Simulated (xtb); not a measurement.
xtb input (GFN2-xTB):

```bash
xtb mol.xyz --gfn 2 --sp --chrg -1 --uhf 0
```
mol.xyz:
```
10

C      1.39029172     0.60540425    -0.99050038
Si    -0.07665276    -0.11884377    -0.03444433
O     -0.77155695    -1.40943049    -0.56885293
O     -1.12664399     1.21745901     0.07024429
O      0.57383275    -0.30194342     1.52840228
H      1.09233027     0.87291274    -2.00794995
H      1.77634366     1.50590952    -0.50237936
H      2.20490130    -0.12118678    -1.05392083
H     -2.01083176     0.87865130    -0.09959596
H      0.26359042    -1.15358031     1.85071996
```

Output:

```
           -------------------------------------------------
          |                Calculation Setup                |
           -------------------------------------------------

           -------------------------------------------------
          |                 G F N 2 - x T B                 |
           -------------------------------------------------

        Reference                      10.1021/acs.jctc.8b01176
      * Hamiltonian:
        H0-scaling (s, p, d)           1.850000    2.230000    2.230000
        zeta-weighting                 0.500000
      * Dispersion:
        s8                             2.700000
        a1                             0.520000
        a2                             5.000000
        s9                             5.000000
      * Repulsion:
        kExp                           1.500000    1.000000
        rExp                           1.000000
      * Coulomb:
        alpha                          2.000000
        third order                    shell-resolved
        anisotropic                    true
        a3                             3.000000
        a5                             4.000000
        cn-shift                       1.200000
        cn-exp                         4.000000
        max-rad                        5.000000

          ...................................................
          :                      SETUP                      :
          :.................................................:
          :  # basis functions                  31          :
          :  # atomic orbitals                  30          :
          :  # shells                           16          :
          :  # electrons                        32          :
          :  max. iterations                   250          :
          :  Hamiltonian                  GFN2-xTB          :
          :  restarted?                      false          :
          :  GBSA solvation                  false          :
          :  PC potential                    false          :
          :  electronic temp.          300.0000000     K    :
          :  accuracy                    1.0000000          :
          :  -> integral cutoff          0.2500000E+02      :
          :  -> integral neglect         0.1000000E-07      :
          :  -> SCF convergence          0.1000000E-05 Eh   :
          :  -> wf. convergence          0.1000000E-03 e    :
          :  Broyden damping             0.4000000          :
          :  net charge                         -1          :
          :  unpaired electrons                  0          :
          ...................................................

 iter      E             dE          RMSdq      gap      omega  full diag
   1    -19.0305740 -0.190306E+02  0.672E+00    9.50       0.0  T
   2    -19.0825896 -0.520156E-01  0.539E+00    8.69       1.0  T
   3    -19.0861647 -0.357513E-02  0.332E+00    9.07       1.0  T
   4    -19.0717686  0.143961E-01  0.168E+00    8.36       1.0  T
   5    -19.0896095 -0.178408E-01  0.485E-01    8.98       1.0  T
   6    -19.0897722 -0.162689E-03  0.180E-01    8.97       1.0  T
   7    -19.0899133 -0.141107E-03  0.503E-02    8.93       1.0  T
   8    -19.0899134 -0.860279E-07  0.147E-02    8.93       2.2  T
   9    -19.0899133  0.932079E-07  0.109E-02    8.92       2.9  T
  10    -19.0899141 -0.816077E-06  0.121E-03    8.92      26.2  T
  11    -19.0899141 -0.581092E-08  0.308E-04    8.92     102.6  T
  12    -19.0899141  0.212538E-09  0.178E-04    8.92     177.2  T

   *** convergence criteria satisfied after 12 iterations ***

         #    Occupation            Energy/Eh            Energy/eV
      -------------------------------------------------------------
         1        2.0000           -0.5536998             -15.0669
       ...           ...                  ...                  ...
        10        2.0000           -0.2729473              -7.4273
        11        2.0000           -0.2677874              -7.2869
        12        2.0000           -0.2401942              -6.5360
        13        2.0000           -0.2290180              -6.2319
        14        2.0000           -0.2072855              -5.6405
        15        2.0000           -0.1881796              -5.1206
        16        2.0000           -0.1805196              -4.9122 (HOMO)
        17                          0.1473691               4.0101 (LUMO)
        18                          0.1499752               4.0810
        19                          0.1705627               4.6412
        20                          0.2880615               7.8386
        21                          0.3265384               8.8856
       ...                                ...                  ...
        30                          1.1037212              30.0338
      -------------------------------------------------------------
                  HL-Gap            0.3278887 Eh            8.9223 eV
             Fermi-level           -0.0165753 Eh           -0.4510 eV

 SCC (total)                   0 d,  0 h,  0 min,  0.011 sec
 SCC setup                      ...        0 min,  0.000 sec (  1.633%)
 Dispersion                     ...        0 min,  0.000 sec (  0.889%)
 classical contributions        ...        0 min,  0.000 sec (  0.330%)
 integral evaluation            ...        0 min,  0.002 sec ( 15.529%)
 iterations                     ...        0 min,  0.006 sec ( 50.687%)
 molecular gradient             ...        0 min,  0.003 sec ( 28.071%)
 printout                       ...        0 min,  0.000 sec (  2.661%)

         :::::::::::::::::::::::::::::::::::::::::::::::::::::
         ::                     SUMMARY                     ::
         :::::::::::::::::::::::::::::::::::::::::::::::::::::
         :: total energy             -18.958206109147 Eh    ::
         :: gradient norm              0.033510354946 Eh/a0 ::
         :: HOMO-LUMO gap              8.922305241492 eV    ::
         ::.................................................::
         :: SCC energy               -19.089908574256 Eh    ::
         :: -> isotropic ES            0.243916065183 Eh    ::
         :: -> anisotropic ES          0.006567737985 Eh    ::
         :: -> anisotropic XC         -0.005305193779 Eh    ::
         :: -> dispersion             -0.006215510887 Eh    ::
         :: repulsion energy           0.131702465109 Eh    ::
         :: add. restraining           0.000000000000 Eh    ::
         :: total charge              -1.000000000000 e     ::
         :::::::::::::::::::::::::::::::::::::::::::::::::::::

           -------------------------------------------------
          |                Property Printout                |
           -------------------------------------------------

    * Orbital Energies and Occupations

         #    Occupation            Energy/Eh            Energy/eV
      -------------------------------------------------------------
         1        2.0000           -0.5536998             -15.0669
       ...           ...                  ...                  ...
         4        2.0000           -0.3919003             -10.6641
         5        2.0000           -0.3706697             -10.0864
         6        2.0000           -0.3439778              -9.3601
         7        2.0000           -0.3266383              -8.8883
         8        2.0000           -0.2875573              -7.8248
         9        2.0000           -0.2809175              -7.6442
        10        2.0000           -0.2729473              -7.4273
        11        2.0000           -0.2677874              -7.2869
        12        2.0000           -0.2401942              -6.5360
        13        2.0000           -0.2290180              -6.2319
        14        2.0000           -0.2072855              -5.6405
        15        2.0000           -0.1881796              -5.1206
        16        2.0000           -0.1805196              -4.9122 (HOMO)
        17                          0.1473691               4.0101 (LUMO)
        18                          0.1499752               4.0810
        19                          0.1705627               4.6412
        20                          0.2880615               7.8386
        21                          0.3265384               8.8856
        22                          0.3301400               8.9836
        23                          0.3594560               9.7813
        24                          0.3604401               9.8081
        25                          0.4203837              11.4392
        26                          0.4256064              11.5813
        27                          0.5612087              15.2713
       ...                                ...                  ...
        30                          1.1037212              30.0338
      -------------------------------------------------------------
                  HL-Gap            0.3278887 Eh            8.9223 eV
             Fermi-level           -0.0165753 Eh           -0.4510 eV

     #   Z          covCN         q      C6AA      α(0)
     1   6 C        3.648    -0.169    24.167     7.063
     2  14 Si       3.211     0.578   134.765    24.320
     3   8 O        0.771    -0.634    27.030     6.968
     4   8 O        1.572    -0.575    24.636     6.698
     5   8 O        1.572    -0.575    24.636     6.698
     6   1 H        0.924    -0.043     3.924     3.098
     7   1 H        0.924    -0.025     3.536     2.941
     8   1 H        0.924    -0.043     3.924     3.098
     9   1 H        0.821     0.244     0.915     1.501
    10   1 H        0.821     0.244     0.915     1.501

 Mol. C6AA /au·bohr⁶  :       1504.205453
 Mol. C8AA /au·bohr⁸  :      46458.367087
 Mol. α(0) /au        :         63.884057

Wiberg/Mayer (AO) data.
largest (>0.10) Wiberg bond orders for each atom

 ---------------------------------------------------------------------------
     #   Z sym  total        # sym  WBO       # sym  WBO       # sym  WBO
 ---------------------------------------------------------------------------
     1   6 C    3.939 --     6 H    1.011     8 H    1.011     7 H    1.006
                             2 Si   0.786
     2  14 Si   4.383 --     3 O    1.805     4 O    0.913     5 O    0.913
                             1 C    0.786
     3   8 O    1.969 --     2 Si   1.805
     4   8 O    1.984 --     9 H    0.936     2 Si   0.913
     5   8 O    1.984 --    10 H    0.936     2 Si   0.913
     6   1 H    0.998 --     1 C    1.011
     7   1 H    0.999 --     1 C    1.006
     8   1 H    0.998 --     1 C    1.011
     9   1 H    0.941 --     4 O    0.936
    10   1 H    0.941 --     5 O    0.936
 ---------------------------------------------------------------------------

Topologies differ in total number of bonds
Writing topology from bond orders to xtbtopo.mol

molecular dipole:
                 x           y           z       tot (Debye)
 q only:       -0.159       0.111       0.301
   full:        0.187       0.571       0.376       1.802
molecular quadrupole (traceless):
                xx          xy          yy          xz          yz          zz
 q only:        1.765      -2.890      -2.730      -0.637      -3.435       0.965
  q+dip:        2.825      -2.794      -3.781      -1.712      -4.697       0.956
   full:        3.608      -3.674      -4.957      -2.304      -6.002       1.348

           -------------------------------------------------
          | TOTAL ENERGY              -18.958206109147 Eh   |
          | GRADIENT NORM               0.033510354946 Eh/α |
          | HOMO-LUMO GAP               8.922305241492 eV   |
           -------------------------------------------------

------------------------------------------------------------------------
Note: The following floating-point exceptions are signalling: IEEE_UNDERFLOW_FLAG IEEE_DENORMAL
normal termination of xtb
------------------------------------------------------------------------
 total:
 SCF:
```
